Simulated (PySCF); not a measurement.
PySCF input (TPSSh/def2-TZVPD):

```python
from pyscf import gto, scf, dft

mol = gto.M(
    atom='''
    Al   -0.04037321   -0.69294089   -0.17704823
    O     1.07995207    0.57144443   -0.81300062
    H     0.97256644    1.45638026   -0.44126274
    O    -1.03343149    0.22700596    1.01700681
    H    -0.81987926    1.16424813    1.11084024
    ''',
    basis='def2-tzvpd',
    charge=-1,
    spin=0,
    verbose=4,
)

mf = dft.RKS(mol, xc='tpssh').density_fit(auxbasis='def2-universal-jkfit')
mf.grids.level = 3
mf.conv_tol = 1e-9
mf.max_cycle = 100
mf.max_memory = 1500
mf.kernel()
if not mf.converged:
    mf = mf.newton()
    mf.kernel(mf.make_rdm1())
mf.analyze()
```

End of the output:

```
Extra cycle  E= -394.281104094057  delta_E= -2.05e-12  |g|= 2.61e-06  |ddm|= 4.9e-05
converged SCF energy = -394.281104094057
**** SCF Summaries ****
Total Energy =                        -394.281104094056502
Nuclear Repulsion Energy =              90.803397904555084
One-electron Energy =                 -733.810324049860697
Two-electron Energy =                  248.725822051249111
Two-electron Coulomb Energy =          285.535745523423145
DFT Exchange-Correlation Energy =      -36.809923472174049
HOMO-LUMO gap [eV] =                     3.037335106435829
**** MO energy ****
MO #1   energy= -55.6781930034437  occ= 2
MO #2   energy= -18.8395009224474  occ= 2
MO #3   energy= -18.8394660692517  occ= 2
MO #4   energy= -3.84866193863913  occ= 2
MO #5   energy= -2.39461030265913  occ= 2
MO #6   energy= -2.39136251913093  occ= 2
MO #7   energy= -2.38891109743459  occ= 2
MO #8   energy= -0.750234437496457 occ= 2
MO #9   energy= -0.736793839868895 occ= 2
MO #10  energy= -0.272318817070201 occ= 2
MO #11  energy= -0.252216712915657 occ= 2
MO #12  energy= -0.156555478306963 occ= 2
MO #13  energy= -0.111051954530916 occ= 2
MO #14  energy= -0.0943915557016469 occ= 2
MO #15  energy= -0.0887163788161194 occ= 2
MO #16  energy= 0.0150604585852463 occ= 2
MO #17  energy= 0.126680465894078  occ= 0
MO #18  energy= 0.147425529523717  occ= 0
MO #19  energy= 0.153705982381677  occ= 0
MO #20  energy= 0.16457234053131   occ= 0
MO #21  energy= 0.185356814742639  occ= 0
MO #22  energy= 0.190966505885898  occ= 0
MO #23  energy= 0.202958324982266  occ= 0
MO #24  energy= 0.206786231967346  occ= 0
MO #25  energy= 0.220499584841845  occ= 0
MO #26  energy= 0.234805198020718  occ= 0
MO #27  energy= 0.236379604130523  occ= 0
MO #28  energy= 0.244192986332066  occ= 0
MO #29  energy= 0.267834791261442  occ= 0
MO #30  energy= 0.270408013713915  occ= 0
MO #31  energy= 0.28395961971276   occ= 0
MO #32  energy= 0.313151948328907  occ= 0
MO #33  energy= 0.334134081420893  occ= 0
MO #34  energy= 0.347782747884563  occ= 0
MO #35  energy= 0.385642114909903  occ= 0
MO #36  energy= 0.403335208338546  occ= 0
MO #37  energy= 0.414500297842859  occ= 0
MO #38  energy= 0.423853920584483  occ= 0
MO #39  energy= 0.430975697012573  occ= 0
MO #40  energy= 0.431966091701601  occ= 0
MO #41  energy= 0.432383866204269  occ= 0
MO #42  energy= 0.446916019419261  occ= 0
MO #43  energy= 0.465786350845099  occ= 0
MO #44  energy= 0.466899405680778  occ= 0
MO #45  energy= 0.494606026063078  occ= 0
MO #46  energy= 0.494610744271285  occ= 0
MO #47  energy= 0.514087325916861  occ= 0
MO #48  energy= 0.528372344729238  occ= 0
MO #49  energy= 0.588404024777612  occ= 0
MO #50  energy= 0.606920728834069  occ= 0
MO #51  energy= 0.625903933775004  occ= 0
MO #52  energy= 0.660580742166741  occ= 0
MO #53  energy= 0.666994162196648  occ= 0
MO #54  energy= 0.676019738428619  occ= 0
MO #55  energy= 0.711900161811612  occ= 0
MO #56  energy= 0.737686216370739  occ= 0
MO #57  energy= 0.740075758760348  occ= 0
MO #58  energy= 0.764798321469166  occ= 0
MO #59  energy= 0.778105750042703  occ= 0
MO #60  energy= 0.883952953702589  occ= 0
MO #61  energy= 0.886970144112312  occ= 0
MO #62  energy= 0.894811356975633  occ= 0
MO #63  energy= 0.909835864491078  occ= 0
MO #64  energy= 0.928383215496229  occ= 0
MO #65  energy= 0.965691538062017  occ= 0
MO #66  energy= 1.01887855100976   occ= 0
MO #67  energy= 1.01911294512342   occ= 0
MO #68  energy= 1.02833183261132   occ= 0
MO #69  energy= 1.04371762756627   occ= 0
MO #70  energy= 1.04435176706587   occ= 0
MO #71  energy= 1.07692177348504   occ= 0
MO #72  energy= 1.14309631050909   occ= 0
MO #73  energy= 1.15063587381796   occ= 0
MO #74  energy= 1.15598727562651   occ= 0
MO #75  energy= 1.15614433059741   occ= 0
MO #76  energy= 1.20554910154683   occ= 0
MO #77  energy= 1.22236412878586   occ= 0
MO #78  energy= 1.26184246451366   occ= 0
MO #79  energy= 1.27151073869462   occ= 0
MO #80  energy= 1.33661088741389   occ= 0
MO #81  energy= 1.42546050526925   occ= 0
MO #82  energy= 1.4374488519511    occ= 0
MO #83  energy= 1.76585213179416   occ= 0
MO #84  energy= 1.80660058588132   occ= 0
MO #85  energy= 1.83563926441043   occ= 0
MO #86  energy= 1.96711366392266   occ= 0
MO #87  energy= 2.01966614320884   occ= 0
MO #88  energy= 2.02314708947346   occ= 0
MO #89  energy= 2.0367464741637    occ= 0
MO #90  energy= 2.08272237716201   occ= 0
MO #91  energy= 2.22802250152227   occ= 0
MO #92  energy= 2.29975586898794   occ= 0
MO #93  energy= 2.32408450887076   occ= 0
MO #94  energy= 2.32530674466382   occ= 0
MO #95  energy= 2.33093448288621   occ= 0
MO #96  energy= 2.37167310743246   occ= 0
MO #97  energy= 2.52368036669142   occ= 0
MO #98  energy= 2.60449063322702   occ= 0
MO #99  energy= 2.65279102368287   occ= 0
MO #100 energy= 2.75187477458709   occ= 0
MO #101 energy= 2.76341114122605   occ= 0
MO #102 energy= 2.96380953022196   occ= 0
MO #103 energy= 3.00065200397103   occ= 0
MO #104 energy= 3.0126332379791    occ= 0
MO #105 energy= 3.05579784555004   occ= 0
MO #106 energy= 3.20068669576501   occ= 0
MO #107 energy= 3.25930345654969   occ= 0
[...]
```
